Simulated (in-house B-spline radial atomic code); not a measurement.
Successive ionisation energies of nobelium; each step leads to the configuration of the next row (after the last: [Ne] 3s2 3p4). Dirac energy differences include first-order Breit, QED and recoil terms. NIST's values go from ground level to ground level; the uncertainty of those that are theory runs from under 0.1 % in few-electron ions to several per cent in heavy many-electron ones. Computed with a radial B-spline atomic code at the basis-set limit: Dirac-Hartree-Fock, average of the configuration, finite nuclei.

```json
{"ion": "No74+", "configuration": "[Ar] 3d10", "ionisation energy (eV)": "9799.4", "tabulated value (eV)": "9680", "computed minus tabulated (eV)": "119", "highest orbital": "3d5/2", "largest mean radius (bohr)": "0.13334"}
{"ion": "No75+", "configuration": "[Ar] 3d9", "ionisation energy (eV)": "9996.8", "tabulated value (eV)": "9860", "computed minus tabulated (eV)": "137", "highest orbital": "3d5/2", "largest mean radius (bohr)": "0.13279"}
{"ion": "No76+", "configuration": "[Ar] 3d8", "ionisation energy (eV)": "10195.8", "tabulated value (eV)": "10060", "computed minus tabulated (eV)": "136", "highest orbital": "3d5/2", "largest mean radius (bohr)": "0.13224"}
{"ion": "No77+", "configuration": "[Ar] 3d7", "ionisation energy (eV)": "10396.4", "tabulated value (eV)": "10270", "computed minus tabulated (eV)": "126", "highest orbital": "3d5/2", "largest mean radius (bohr)": "0.13169"}
{"ion": "No78+", "configuration": "[Ar] 3d6", "ionisation energy (eV)": "10598.6", "tabulated value (eV)": "10470", "computed minus tabulated (eV)": "129", "highest orbital": "3d5/2", "largest mean radius (bohr)": "0.13115"}
{"ion": "No79+", "configuration": "[Ar] 3d5", "ionisation energy (eV)": "?", "tabulated value (eV)": "?", "computed minus tabulated (eV)": "?", "highest orbital": "?", "largest mean radius (bohr)": "?"}
{"ion": "No80+", "configuration": "[Ar] 3d4", "ionisation energy (eV)": "11008.0", "tabulated value (eV)": "11200", "computed minus tabulated (eV)": "-192", "highest orbital": "3d5/2", "largest mean radius (bohr)": "0.13007"}
{"ion": "No81+", "configuration": "[Ar] 3d3", "ionisation energy (eV)": "11215.1", "tabulated value (eV)": "11410", "computed minus tabulated (eV)": "-195", "highest orbital": "3d5/2", "largest mean radius (bohr)": "0.12954"}
{"ion": "No82+", "configuration": "[Ar] 3d2", "ionisation energy (eV)": "11423.9", "tabulated value (eV)": "11630", "computed minus tabulated (eV)": "-206", "highest orbital": "3d5/2", "largest mean radius (bohr)": "0.12901"}
{"ion": "No83+", "configuration": "[Ar] 3d1", "ionisation energy (eV)": "?", "tabulated value (eV)": "?", "computed minus tabulated (eV)": "?", "highest orbital": "?", "largest mean radius (bohr)": "?"}
{"ion": "No84+", "configuration": "[Ne] 3s2 3p6", "ionisation energy (eV)": "?", "tabulated value (eV)": "?", "computed minus tabulated (eV)": "?", "highest orbital": "?", "largest mean radius (bohr)": "?"}
{"ion": "No85+", "configuration": "[Ne] 3s2 3p5", "ionisation energy (eV)": "13195.8", "tabulated value (eV)": "12600", "computed minus tabulated (eV)": "596", "highest orbital": "3p3/2", "largest mean radius (bohr)": "0.12743"}
```

(1) Fill in the row of No79+.

(2) Fill in the row of No83+.

(3) Fill in the row of No84+.

Where a p, d or f electron is removed, the computed value is a mean over both j, so it misses the tabulated one by a part of the spin-orbit splitting; averaging over terms and missing correlation add to the gap, relatively most at low charge.

## Answers

(1) ionisation energy (eV): 10802.5; tabulated value (eV): 10660; computed minus tabulated (eV): 143; highest orbital: 3d5/2; largest mean radius (bohr): 0.13061.

(2) ionisation energy (eV): 11634.3; tabulated value (eV): 11840; computed minus tabulated (eV): -206; highest orbital: 3d5/2; largest mean radius (bohr): 0.12848.

(3) ionisation energy (eV): 13004.5; tabulated value (eV): 12420; computed minus tabulated (eV): 584; highest orbital: 3p3/2; largest mean radius (bohr): 0.12796.

Time and hardware: 13 timed runs behind this took 0.27 to 0.84 s of wall time each (median 0.56 s), on one thread (processor not recorded).
